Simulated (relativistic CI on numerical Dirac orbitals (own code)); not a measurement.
**Sensitivity of the levels of Am XLIII to α**

Method of calculation: Dirac-Coulomb-Breit CI, KLI orbitals optimised for each configuration, derivatives by finite differences, unscaled Slater integrals, QED left out (own radial code, finite nucleus).

Configuration list (outside the closed core [Kr] 4d10): 4f7.

With x = (α/α₀)² − 1 an excitation energy changes as ω = ω₀ + qx; K = 2q/ω₀ is the relative enhancement. Terms are leading LS components, so labels can repeat.

Lowest level 4f7 6P°_7/2.

| Level | ω₀ (cm⁻¹) | q (cm⁻¹) |
| --- | --- | --- |
| 4f7 8S°_7/2 | 77865.3 | 82620 |
| 4f7 4D°_5/2 | 129879.5 | 89570 |
| 4f7 4H°_9/2 | 132222.4 | 80640 |
| 4f7 4K°_17/2 | 144244.5 | 79110 |
| 4f7 4H°_7/2 | 152798.8 | 117500 |
| 4f7 6I°_11/2 | 160167.1 | 90330 |
| 4f7 6P°_3/2 | 163900.4 | 116300 |
| 4f7 4H°_13/2 | 166936.7 | 88380 |
| 4f7 6F°_9/2 | 178144.9 | 93790 |
| 4f7 6I°_15/2 | 182461.5 | 105800 |
| 4f7 4D°_7/2 | 197595.5 | 158700 |
| 4f7 6D°_5/2 | 201916.1 | 113000 |
| 4f7 6G°_11/2 | 203863.0 | 95180 |

At this charge energies of transitions that change n are usually good to better than 1 %, and those within a shell (Δn = 0) to a few per cent.

(1) Which transition from the lowest level has the largest |K|?

Results:

(1) 4f7 8S°_7/2 at 77865.3 cm⁻¹, K = 2.12.
